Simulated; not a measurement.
Reactions of C2H6AlF (`[CH3][Al]([CH3])[F]`).

Calculated with an electronic-structure code (gas phase, PBE0-D4/def2-TZVP geometries, no zero-point term in ΔE). CCSD(T)/CBS adds triple-zeta CCSD(T) − MP2 to the extrapolated MP2 energy (def2 sets, frozen cores). This one scheme is used for every species. DFT in def2-TZVPP. B3LYP here is the variant with VWN-RPA as its local correlation; programs differ in this. No spin–orbit coupling; open shells (•) take unrestricted orbitals. def2 core potentials past Kr. For Te outer-core shells are correlated without core-valence functions, which leaves a few kJ/mol of doubt a bond. One conformer a species, not always the lowest. Close contacts that the SMILES don't draw, and that count in the energies: F···B 1.87 Å in `B[SiH2]C(B)F`.

```csv
reaction,CCSD(T)/CBS(def2) (kcal/mol)
`[CH3][Al]([CH3])[F]` + `B[SiH2]C(B)F` → `[BH2][Al]([CH3])[CH3]` + `BC(F)[SiH2]F`,19.7
`[CH3][Al]([CH3])[F]` + `C=C[SiH](O)O` → `[CH3][AlH][CH3]` + `C=C(F)[SiH](O)O`,?
`[CH3][Al]([CH3])[F]` + `[CH3]`• → `[CH2][Al]([CH3])[F]`• + CH₄,-7.2
`[CH3][Al]([CH3])[F]` + H₂Te → `[CH3][Al]([CH3])[TeH]` + H–F,14.7
`[CH3][Al]([CH3])[F]` + `C#N` → `[CH3][Al]([F])[C]#N` + CH₄,?
`[CH3][Al]([CH3])[F]` + HCl → `[CH3][Al]([CH3])[Cl]` + H–F,4.3
`[CH3][Al]([CH3])[F]` + `BN` → `B[NH][Al]([CH3])[CH3]` + H–F,26.2
`[CH3][Al]([CH3])[F]` + `F[C](F)F`• → `[CH2][Al]([CH3])[F]`• + trifluoromethane,-8.8
`[CH3][Al]([CH3])[F]` + `N=C=O` → `[CH3][Al]([CH3])[N]=C=O` + H–F,8.9
`[CH3][Al]([CH3])[F]` + `O=C/C=C\O` → `[CH3][Al-]1([CH3])[O]C=CC=[O+]1` + H–F,?
```

(1) Fill in the missing values. (Estimate.)

Largest T1 diagnostic: 0.018, for `O=C/C=C\O`.

Answers

(1) The calculation gave: `[CH3][Al]([CH3])[F]` + `C=C[SiH](O)O` → `[CH3][AlH][CH3]` + `C=C(F)[SiH](O)O`: +68.2 kcal/mol; `[CH3][Al]([CH3])[F]` + `C#N` → `[CH3][Al]([F])[C]#N` + CH₄: -17.9 kcal/mol; `[CH3][Al]([CH3])[F]` + `O=C/C=C\O` → `[CH3][Al-]1([CH3])[O]C=CC=[O+]1` + H–F: -15.2 kcal/mol.

Wall times of runs on species here (2 to 17 atoms): PBE0-D4/def2-TZVPP single point (25 runs), 0.15 to 7 s each on 2 to 4 threads, plus one NVIDIA H100 GPU for one of the runs; PBE0-D4/def2-TZVP vibrational analysis (22 runs), 1.2 s to 5.1 min each on 2 to 4 threads. They ran on various AMD EPYC and Arm Neoverse processors (where recorded). Some hosts and some GPUs were shared, so the times are rough. The program was a development build.
